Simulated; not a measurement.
Polarisabilities and homonuclear dispersion coefficients (atomic units). Code: a radial shooting solver on a logarithmic mesh with Libxc functionals. Model: scalar-relativistic Kohn-Sham, LDA (Slater exchange, VWN5 correlation), spin-polarised, spherical densities, finite nucleus; open shells are filled with parallel spins first (spin-orbit coupling, left out, can overturn this in heavy ions); Fermi nuclear charge, rms radius of each element as measured or else 0.836 A^(1/3) + 0.57 fm. Response by self-consistent Sternheimer equations with the Hartree and adiabatic LDA kernel, the relativistic mass of each level held fixed and spin-orbit coupling left out. For heavy and open-shell atoms this level of theory can miss by tens of per cent. "Uncoupled" leaves out the induced potential. Quadrupole and octupole values are given only where no p, d or f shell is open.

| species | configuration | alpha1 (bohr^3) | alpha1, uncoupled | C6 | recommended alpha1 |
|---|---|---|---|---|---|
| Pt+ | [Xe] 4f14 5d9 | 16.12 | 27.76 | 121.5 | - |
| P2+ | [Ne] 3s2 3p1 | 9.037 | 15.25 | 32.27 | - |
| Tc | [Kr] 4d5 5s2 | 75.86 | 147.5 | 851.6 | 79 +/- 10 |
| Co2+ | [Ar] 3d7 | 3.797 | 4.752 | 10.91 | - |
| Ni | [Ar] 3d8 4s2 | 43.90 | 79.33 | 343.7 | 49 +/- 3 |
| Os | [Xe] 4f14 5d6 6s2 | 51.38 | 105.4 | 576.2 | 57 +/- 3 |

Recommended values: Schwerdtfeger and Nagle, table of static dipole polarisabilities (2023 update), measured or computed.

Cost: 6 timed runs behind this took 0.49 to 2.2 s of wall time each (median 1.1 s), on one thread (processor not recorded).
